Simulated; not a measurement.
Reactions of C$_{5}$H$_{7}$F (`C=CC(=C)CF`).

Isolated molecules relaxed with PBE0-D4/def2-TZVP; ΔE leaves out vibrations. CBS: MP2 limit from def2 TZ/QZ plus the TZ coupled-cluster correction, frozen cores. This one scheme is used for every species, atoms too. DFT in def2-TZVPP. B3LYP here is the variant with VWN-RPA as its local correlation; programs differ in this. Open shells (•) are unrestricted, without spin–orbit coupling. Spin–orbit coupling would lower the free atoms: a little for C, F. def2 core potentials past Kr. For Sn outer-core shells are correlated without core-valence functions, so the limit isn't a true one: a few kJ/mol of doubt a bond, and 10 to 20 or more in all where bonds break to atoms. Each species was taken in one conformer, which may not be the lowest.

| reaction | B2PLYP (kJ/mol) | HF/CBS(def2) (kJ/mol) | B3LYP-D4 (kJ/mol) | CCSD(T)/CBS(def2) (kJ/mol) |
| --- | --- | --- | --- | --- |
| `C=CC(=C)CF` + H₂O → `C=CC(=C)O` + `CF` | 24 | 18 | 23 | 36 |
| `C=CC(=C)CF` + `[SH][SnH2][Cl]` → `FC[S][SnH2][Cl]` + `C=CC=C` | 19 | 26 | 16 | 20 |
| `C=CC(=C)CF` → 5 C• + F• + 7 H• | 5458 | 4083 | 5512 | 5494 |
| `C=CC(=C)CF` + `[SiH3][SnH3]` → `C=C[SiH2][SnH3]` + `C=CCF` | -3 | -7 | -2 | -5 |
| `C=CC(=C)CF` → `C=CC=C` + `[CH]F` | 373 | 326 | 374 | 377 |
| `C=CC(=C)CF` + H₂ → `CF` + `C=CC=C` | -50 | -69 | -45 | -42 |
| `C=CC(=C)CF` + HCl → `C=C(Cl)CF` + `C=C` | 45 | 42 | 46 | 48 |
| `C=CC(=C)CF` → `FC1C=CCC1` | -65 | -61 | -59 | -73 |
| `C=CC(=C)CF` → `CC=C=C(C)F` | 41 | 54 | 40 | 50 |
| `C=CC(=C)CF` + CH₄ → `C=CC(=C)C` + `CF` | 13 | 10 | 14 | 13 |

Largest T1 diagnostic: 0.018, for `[CH]F`.

Wall-clock times of runs on species here (2 to 13 atoms): PBE0-D4/def2-TZVPP single point (19 runs), 0.05 to 7.5 s each; PBE0-D4/def2-TZVP vibrational analysis (14 runs), 0.15 s to 7.9 min each. They ran on 2 to 4 threads of various AMD EPYC, Arm Neoverse and Intel Xeon processors (where recorded). Some hosts were shared, and the program was a development build.
